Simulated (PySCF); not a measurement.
Al(H)3(HNMe2) (C2H10AlN), SMILES CNC.[AlH3] (of its parts, which are bonded in the computed structure), neutral, multiplicity 1.

Coordinates come from a PBE0-D3(BJ)/def2-SVP optimisation. The structure was generated by enumeration; whether it is a known compound was not checked.

Method: TDDFT-PBE/def2-SVPD (PySCF).

Vertical excitations. The molecule is in vacuum. State labels are in the subgroup Cs.

Computed UV-visible absorptions:
```csv
state,symmetry,energy (eV),λ (nm),f,main pairs
S1,A",5.32,233,0.010,HOMO→LUMO 100 %
S2,A',5.36,231,0.012,HOMO−1→LUMO 100 %
S3,A",6.29,197,0.019,HOMO→LUMO+1 99 %
S4,A',6.36,195,0.007,HOMO−1→LUMO+1 97 %
S5,A',6.63,187,0.006,HOMO−1→LUMO+2 91 %
S6,A",6.64,187,0.001,"HOMO→LUMO+2 61 %, HOMO−1→LUMO+3 37 %"
S7,A',6.68,186,0.002,"HOMO−2→LUMO 59 %, HOMO→LUMO+3 37 %"
S8,A",6.74,184,0.003,"HOMO−1→LUMO+3 61 %, HOMO→LUMO+2 33 %"
S9,A',6.76,183,0.019,"HOMO→LUMO+3 53 %, HOMO−2→LUMO 37 %"
S10,A",6.85,181,0.039,HOMO→LUMO+4 98 %
T1,A",5.19,239,0,HOMO→LUMO 98 %
T2,A',5.21,238,0,HOMO−1→LUMO 98 %
T3,A",6.12,203,0,HOMO→LUMO+1 93 %
T4,A',6.14,202,0,HOMO−1→LUMO+1 93 %
```
Triplets are in the Tamm–Dancoff approximation, which puts them higher than full response would, so one can lie above its singlet here.
